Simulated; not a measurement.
(Cl2In-mu-NHMe)3 (C3H12Cl6In3N3), relaxed as a singlet with RKS PBE-D4/def2-SVP, starting from the GFN2-xTB geometry. Force threshold 0.03 eV/Å.

In the def2 sets In takes a core potential; there is no spin–orbit coupling.

Start:

```xyz
27

In   -0.460   -0.810    1.724
Cl   -0.684   -2.955    0.993
Cl   -1.069   -0.175    3.840
N    -1.715    0.551    0.506
C    -3.038   -0.046    0.275
In   -0.752    1.285   -1.336
Cl   -2.320    1.153   -2.993
Cl    0.359    3.208   -0.804
N     0.698   -0.256   -1.970
C     0.101   -1.531   -2.386
In    2.340   -0.370   -0.489
Cl    2.927   -2.564   -0.272
Cl    3.686    1.359   -1.108
N     1.588    0.002    1.561
C     1.758    1.354    2.109
H    -1.835    1.371    1.103
H    -3.494   -0.354    1.226
H    -2.921   -0.931   -0.358
H    -3.705    0.660   -0.233
H     1.150    0.167   -2.783
H     0.872   -2.209   -2.775
H    -0.660   -1.367   -3.159
H    -0.369   -2.003   -1.519
H     2.147   -0.644    2.123
H     1.167    2.056    1.515
H     2.811    1.657    2.059
H     1.417    1.394    3.150
```

```csv
step,energy (eV),largest force component (eV/Å),SCF passes
1,-98376.8047,1.419,21
2,-98377.2682,0.246,19
3,-98377.3074,0.139,20
4,-98377.3216,0.155,20
5,-98377.3292,0.197,20
6,-98377.3331,0.132,20
7,-98377.3343,0.025,21
```

Force components are those of the run's own axes.

End:

Cartesian coordinates in Å:
```
In -0.540 -0.610 1.836
Cl -0.754 -2.817 0.964
Cl -1.132 -0.071 4.070
N -1.839 0.581 0.503
C -3.157 -0.084 0.320
In -0.866 1.197 -1.384
Cl -2.512 1.131 -3.093
Cl 0.210 3.206 -0.686
N 0.720 -0.223 -1.955
C 0.188 -1.521 -2.456
In 2.367 -0.404 -0.478
Cl 3.124 -2.651 -0.478
Cl 3.900 1.327 -1.000
N 1.569 -0.027 1.559
C 1.883 1.321 2.107
H -1.982 1.483 0.985
H -3.713 -0.129 1.280
H -2.997 -1.123 -0.030
H -3.776 0.444 -0.435
H 1.193 0.263 -2.735
H 1.006 -2.160 -2.845
H -0.563 -1.356 -3.255
H -0.292 -2.069 -1.622
H 2.077 -0.736 2.114
H 1.362 2.094 1.508
H 2.970 1.532 2.046
H 1.551 1.404 3.162
```

By distances, no bond broke or formed. The bond that changes most is In1–Cl2, from 2.28 to 2.38 Å (atoms count from 1).

No frequencies were taken in this run, so the end may be a saddle point.

Hardware: 2 threads of AMD EPYC 7R13 on a shared host and a share (18 GiB) of an NVIDIA H100 80GB HBM3. Wall time 37 s.
